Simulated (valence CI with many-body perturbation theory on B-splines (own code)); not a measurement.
## Basis-set convergence for Fr XLIX

Calculated by relativistic CI+MBPT: three valence electrons over a frozen Dirac-Fock core [Kr], a basis of 7 s, 7 p, 8 d, 6 f, 4 g, 1 h functions for each j, with the one-electron correlation potential Σ1 (screened to all orders), the two-electron term Σ2, the three-electron term Σ3, Breit, model QED; selected single and double excitations, second order for the rest, scaled by the run's own slope (own B-spline code, finite nucleus).

The last digits are not significant, and no measured levels were compared; by estimate large intervals hold to a few tenths of a per cent, small ones and those within an open d or f shell to about a per cent. Only levels of the ground parity were solved; by the run's estimate the other parity begins above the list, which can be wrong where configurations are misplaced.

The reference run has the lowest level (4d3/2^3) J=3/2 and an ionisation energy of 2633.60 eV. Its largest variational space holds 4844 state functions.

Levels are named by their leading jj configuration (3d3/2^4 stands for four electrons in 3d with j = 3/2), which in mixed levels can hold well under half, so a name can repeat and another be missing. Letters in brackets count levels of one name in rising energy.

Changed runs:
A. basis 6 s, 6 p, 5 d, 5 f, 1 g
B. basis 5 s, 5 p, 4 d, 4 f

Excitation energies of the reference run in cm⁻¹, and shifts in cm⁻¹:

```tsv
Level	Reference	A	B
(4d3/2^2 4d5/2) J=5/2 [a]	319947	-184	-533
(4d3/2^2 4d5/2) J=3/2	342191	-137	-158
(4d3/2^2 4d5/2) J=9/2	362241	+12	+230
(4d3/2^2 4d5/2) J=7/2	362254	-22	+94
(4d3/2^2 4d5/2) J=1/2	364109	-72	+146
(4d3/2^2 4d5/2) J=5/2 [b]	455758	+102	+745
(4d3/2 4d5/2^2) J=7/2 [a]	675170	-172	-449
(4d3/2 4d5/2^2) J=9/2	695861	-120	-189
(4d3/2 4d5/2^2) J=3/2 [a]	712194	-82	-104
(4d3/2 4d5/2^2) J=1/2	724327	-30	+291
(4d3/2 4d5/2^2) J=5/2 [a]	726944	-91	+50
(4d3/2 4d5/2^2) J=11/2	733795	+21	+425
Ionisation energy (eV)	2633.60	-0.048	-0.12
```

Timing: 3 timed runs behind this took 24 to 28 s of wall time each, on one thread of Intel Xeon 6975P-C (Granite Rapids). The hosts were shared with other jobs.
